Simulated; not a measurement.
Reactions of C$_{2}$H$_{7}$AlFN (`C[CH2][Al]([NH2])[F]`).

Isolated molecules relaxed with PBE0-D4/def2-TZVP; ΔE leaves out vibrations. CCSD(T)/CBS adds triple-zeta CCSD(T) − MP2 to the extrapolated MP2 energy (def2 sets, frozen cores). This one scheme is used for every species. Functionals use def2-TZVPP. One conformer a species, not always the lowest.

```tsv
reaction	CCSD/CBS(def2) (kJ/mol)	ωB97M-V (kJ/mol)
`C[CH2][Al]([NH2])[F]` + H₂O → `C[CH2][Al]([NH2])[OH]` + H–F	57	57
`C[CH2][Al]([NH2])[F]` + NH₃ → `[NH2][Al]([NH2])[F]` + ethane	-98	-93
`C[CH2][Al]([NH2])[F]` + `C=CC(C)C` → `C[CH2][Al]([NH2])[CH](C)C` + `C=CF`	271	255
`C[CH2][Al]([NH2])[F]` + `N=C=C(O)O` → `C[CH2][Al]([OH])[F]` + `N=C=C(N)O`	-66	-62
```

Give the CCSD(T)/CBS values in the same order. (An estimate is asked.)

The calculation gave: 56, -95, 269, -66 kJ/mol.

Largest T1 diagnostic: 0.014, for `N=C=C(O)O`.

Wall times of runs on species here: PBE0-D4/def2-TZVP vibrational analysis (11 runs), 0.8 s to 3.1 min each. They ran on 2 to 4 threads of various AMD EPYC and Arm Neoverse processors (where recorded). Some shared hosts; development build.
